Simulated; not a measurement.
The boron ion B3+, configuration 1s1.75 2p0.25 (fractional occupations, a model configuration).

Method: non-relativistic Kohn-Sham, PBE, spin-polarised, spherical densities, point nucleus; open shells are filled with parallel spins first; computed with a radial shooting solver on a logarithmic mesh with Libxc functionals.

Energy parts (hartree):
total: -20.18045
kinetic: 20.14252
electron-nucleus: -42.67628
Hartree: 4.91603
exchange-correlation: -2.56271

Orbitals (lengths in bohr, moments of r in powers of bohr):
| orbital | occ. | eigenvalue (hartree) | <r^4> |
|---|---|---|---|
| 1s up | 1 | -8.97295 | 0.05047 |
| 1s down | 0.75 | -8.82042 | 0.05139 |
| 2s up | 0 | -1.70004 | 11.04 |
| 2p up | 0.25 | -1.51204 | 9.386 |

The highest occupied level is 2p up at -41.145 eV. The configuration is held as typed, so some empty levels lie below it. The density falls to 0.001 e/bohr^3 at r = 2.13 bohr. The electron density at the nucleus is 63.01 e/bohr^3. The spin density at the nucleus is 9.259 e/bohr^3 (1s 9.259), a Fermi contact field of 485 T. Summed over all electrons, <r^2> = 0.7977 bohr^2, which gives a Langevin (diamagnetic) susceptibility term of -0.632 x 10^-6 cm^3/mol.

Timing: the calculation behind this took 0.07 s on one thread (processor not recorded).
